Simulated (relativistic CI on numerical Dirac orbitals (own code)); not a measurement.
**Radial parameters of At79+**

These numbers are calculated, not measured: Dirac-Coulomb-Breit CI, KLI orbitals optimised for each configuration, model QED, unscaled Slater integrals (own radial code, finite nucleus).

Slater integrals F^k, G^k are unscaled and averaged over j, outside the closed core 1s2; ζ comes from projecting the Hamiltonian with its Breit term on Σ l·s of the shell.

- 2s2.2p2: F^2(2p,2p) = 1.6629e+06, ζ(2p) = 1.4853e+07 cm⁻¹; <r>(2p) = 0.0558, <r^2>(2p) = 0.003822 (bohr units).
- 2s.2p3: F^2(2p,2p) = 1.662e+06, G^1(2s,2p) = 1.8188e+06, ζ(2p) = 1.4831e+07 cm⁻¹; <r>(2s) = 0.06164, <r^2>(2s) = 0.00455, <r>(2p) = 0.05583, <r^2>(2p) = 0.003827 (bohr units).
- 2p4: F^2(2p,2p) = 1.6603e+06, ζ(2p) = 1.4809e+07 cm⁻¹; <r>(2p) = 0.05589, <r^2>(2p) = 0.003835 (bohr units).

Averages of the first 10 configurations, taken without configuration mixing, which lowers the lowest level and can move excited configurations by several eV; other configurations of the list can lie among them:

```csv
Configuration,Parity,States,Average energy above the lowest level (eV)
2s2.2p2,even,15,3657.3
2s.2p3,odd,40,5887.6
2p4,even,15,8193.4
2s2.2p.3s,odd,12,16394.3
2p3.3s,odd,40,20850.3
2s2.2p.3p,even,36,17060.5
2p3.3p,even,120,21500.6
2p3.3d,odd,200,21984.8
2s2.2p.3d,odd,60,17544.0
2s.2p2.3s,even,60,18584.4
```

The run behind this took 1.1 s of wall time on one thread (processor not recorded).
